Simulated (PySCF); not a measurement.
Cartesian coordinates in Å; atom numbers follow the order of the lines, from 1:
```xyz
21

C     4.3888    0.2560   -0.5607
C     3.1211   -0.5000   -0.7610
C     1.9240   -0.0863   -0.3517
P     0.4217   -1.0512   -0.6258
C    -0.7157   -0.0479    0.0873
C    -2.1717   -0.3798    0.1425
C    -2.9820    0.6859   -0.6000
C    -2.6330   -0.4797    1.5987
H     4.2089    1.1912   -0.0350
H     5.0950   -0.3433    0.0140
H     4.8527    0.4738   -1.5229
H     3.2146   -1.4469   -1.2780
H     1.8221    0.8604    0.1672
H    -0.4324    0.8944    0.5435
H    -2.3344   -1.3474   -0.3452
H    -4.0418    0.4416   -0.5741
H    -2.6645    0.7465   -1.6388
H    -2.8414    1.6613   -0.1379
H    -3.6896   -0.7341    1.6441
H    -2.0672   -1.2469    2.1228
H    -2.4842    0.4692    2.1104
```

PySCF 2.14 calculation with GFN2-xTB structure and PBE0/pcSseg-1 with gauge-including orbitals; no relativistic terms, one averaged value for each set of equivalent atoms, a single conformation, no solvent model.

Chemical shifts δ = σref − σ; ¹³C, ¹H against TMS; ³¹P against H3PO4, all at this level.

| atoms | nucleus | count | δ (ppm) |
| --- | --- | --- | --- |
| H16/H17/H18/H19/H20/H21 | ¹H | 6 | ? |
| C7/C8 | ¹³C | 2 | 27.3 |
| C2 | ¹³C | 1 | 150.5 |
| H9/H10/H11 | ¹H | 3 | 2.06 |
| C6 | ¹³C | 1 | 40.6 |
| H15 | ¹H | 1 | ? |
| H12 | ¹H | 1 | 6.52 |
| H13 | ¹H | 1 | 7.05 |
| H14 | ¹H | 1 | ? |
| C5 | ¹³C | 1 | 211.8 |
| P4 | ³¹P | 1 | 250.7 |
| C3 | ¹³C | 1 | ? |
| C1 | ¹³C | 1 | 25.3 |

**Question.** Estimate the values marked ?.

**Answer.** 
- C3: 150.4 ppm, alkene CH; as expected for a trigonal carbon in a double bond
- H14: 8.89 ppm, hydrogen on a carbon double-bonded to a heavier main-group atom
- H15: 2.78 ppm, hydrogen on an sp3 CH
- H16/H17/H18/H19/H20/H21: 1.13 ppm, hydrogen on a methyl carbon

Shifts are as computed. Against solution values, carbons near 30 ppm lie about +3 ppm off and those near 130 ppm about +5 ppm. Of 1211 compounds with measured shifts, 218 miss one by over three times the rms of a fit or turn the order of signals round; such compounds aren't used in these exercises. Experimental scales use liquid or dissolved standards, which lie at an offset from isolated H3PO4.

Timing: the PBE0/pcSseg-1 NMR shielding run behind this (21 atoms in its input) needed 2.3 min on one thread (processor not recorded).
